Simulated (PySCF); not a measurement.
## Structure from NMR data

An unknown has the formula C5H2F3N. Its calculated NMR data are:

$^{1}$H NMR (500 MHz, computed): δ 12.16 (br s, 1H), 8.13 (s, 1H).

$^{13}$C{$^{1}$H} NMR (computed): δ 175.6, 153.3, 123.9, 110.6, 83.8.

Gas phase, relativity neglected, one conformer. Structure optimised with GFN2-xTB; shieldings: GIAO PBE0/pcSseg-1; PySCF 2.14.

Shifts are taken against calculated references (same method and geometry level): TMS for $^{1}$H, $^{13}$C.

Problem. Propose a structure and justify it.

Solution. 
1. The formula gives 4 degrees of unsaturation (no ring in the answer).
2. 5 carbon signals for 5 carbons: no two carbons are equivalent.
3. Carbon types of the structure: 4 × C, 1 × CH, leaving 1 H on heteroatoms.
4. δC 175.6, 123.9: fully substituted alkene carbon.
5. δC 153.3: C=N carbon.
6. δC 110.6, 83.8: alkyne carbon.
7. δH 12.16: hydrogen on an imine nitrogen; exchangeable, gas-phase position.
8. δH 8.13: hydrogen on a C=N carbon.

The compound is `[H]/N=C\C#CC(F)=C(F)F`.

The data come from this structure; uniqueness wasn't tested.

OH/NH shifts are gas-phase values; hydrogen bonding in solution moves them, usually downfield. Splittings by $^{19}$F in the carbon and heteronuclear signals aren't shown, as no couplings were computed. Shifts are as computed. Against solution values, carbons near 30 ppm lie about +3 ppm off and those near 130 ppm about +5 ppm. Of 1211 compounds with measured shifts, 218 miss one by over three times the rms of a fit or turn the order of signals round; such compounds aren't used in these exercises.

Time and hardware: the PBE0/pcSseg-1 NMR shielding run behind this (11 atoms in its input) took 17 s (wall time) on one thread of Arm Neoverse V1, with a peak memory of 0.72 GiB. The host was shared with other jobs.
